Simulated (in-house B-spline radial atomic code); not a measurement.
Ionisation energies along the 9-electron series, configuration [He] 2s2 2p5, as differences of self-consistent energies. NIST's values go from ground level to ground level; the uncertainty of those that are theory runs from under 0.1 % in few-electron ions to several per cent in heavy many-electron ones. Computed with a B-spline radial code for spherical atoms: non-relativistic Hartree-Fock, average of the configuration, point nuclei.

For ions that NIST doesn't list, the configuration is carried over from the isoelectronic series.

This level leaves out relativity, spin-orbit splitting included, which matters for heavy ions.

```tsv
ion	configuration after	ionisation energy (eV)	IE/(q+1)² (eV)	-ε less Coulomb ΔSCF (eV)	tabulated value (eV)	computed minus tabulated (eV)
Bh98+	[He] 2s2 2p4	34780.4	3.5487	2.5449	35700	-920
Hs99+	[He] 2s2 2p4	35471.9	3.5472	2.5449	36400	-928
Mt100+	[He] 2s2 2p4	36170.2	3.5458	2.5449	37200	-1030
Ds101+	[He] 2s2 2p4	36875.4	3.5443	2.5449	37900	-1025
Rg102+	[He] 2s2 2p4	?	?	?	-	-
Cn103+	[He] 2s2 2p4	38306.0	3.5416	2.5448	-	-
Fl105+	[He] 2s2 2p4	39763.9	3.539	2.5448	-	-
Mc106+	[He] 2s2 2p4	40503.0	3.5377	2.5448	-	-
Lv107+	[He] 2s2 2p4	?	?	?	-	-
Ts108+	[He] 2s2 2p4	?	?	?	-	-
Og109+	[He] 2s2 2p4	42761.3	3.534	2.5448	-	-
```

Q: Fill in the row of Rg102+.

A: ionisation energy (eV): 37587.3; IE/(q+1)² (eV): 3.543; -ε less Coulomb ΔSCF (eV): 2.5448.

Q: Fill in the row of Lv107+.

A: ionisation energy (eV): 41249.0; IE/(q+1)² (eV): 3.5364; -ε less Coulomb ΔSCF (eV): 2.5448.

Q: Fill in the row of Ts108+.

A: ionisation energy (eV): 42001.7; IE/(q+1)² (eV): 3.5352; -ε less Coulomb ΔSCF (eV): 2.5448.

Cost: 22 timed runs behind this needed 0.02 to 0.09 s of wall time each (median 0.03 s), on one thread (processor not recorded).
